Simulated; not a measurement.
Values are calculated unless marked as measured or tabulated.
Cm7+, 89 electrons, occupied as [Hg] 5f5 6p4. Code: a radial shooting solver on a logarithmic mesh with Libxc functionals. Model: Dirac Kohn-Sham, LB94 model potential, spin-unpolarised, spherical densities, finite nucleus; open shells fill j = l - 1/2 first; Fermi nuclear charge, rms radius 5.8153 fm.

Normalised radial functions P(r) = r R(r) (large component), r in bohr:

r           6s1/2    6p1/2
0.00108    0.0876   0.0168
0.00144    0.1029   0.0218
0.001921   0.1188   0.0285
0.002562   0.1340   0.0376
0.003417   0.1460   0.0498
0.004593   0.1513   0.0668
0.006127   0.1443   0.0886
0.008171   0.1190   0.1163
0.0109     0.0693   0.1489
0.01465   -0.0091   0.1829
0.01954   -0.1038   0.2062
0.02607   -0.1907   0.2016
0.03477   -0.2239   0.1461
0.04637   -0.1524   0.0241
0.06234    0.0417  -0.1488
0.08315    0.2550  -0.2766
0.1109     0.2982  -0.2342
0.1479     0.0379   0.0322
0.1989    -0.3524   0.3485
0.2652    -0.3755   0.3332
0.3538     0.1313  -0.1161
0.4718     0.6068  -0.5528
0.6293     0.3393  -0.3813
0.8461    -0.5309   0.3730
1.128     -1.0701   0.9656
1.505     -0.9009   0.9486
2.007     -0.4209   0.5291
2.699     -0.0994   0.1569
3.6       -0.0109   0.0229
4.801     -0.0004   0.0013

6s1/2: eigenvalue -149.04 eV, 5 radial nodes at r = 0.0142, 0.0591, 0.152, 0.333, 0.712 bohr, <r> = 1.28 bohr, 90 % of the charge inside 1.80 bohr. 6p1/2: eigenvalue -126.42 eV, 4 radial nodes at r = 0.0485, 0.144, 0.333, 0.740 bohr, <r> = 1.38 bohr, 90 % of the charge inside 1.95 bohr.

Cost: the calculation behind this took 0.25 s on one thread (processor not recorded).
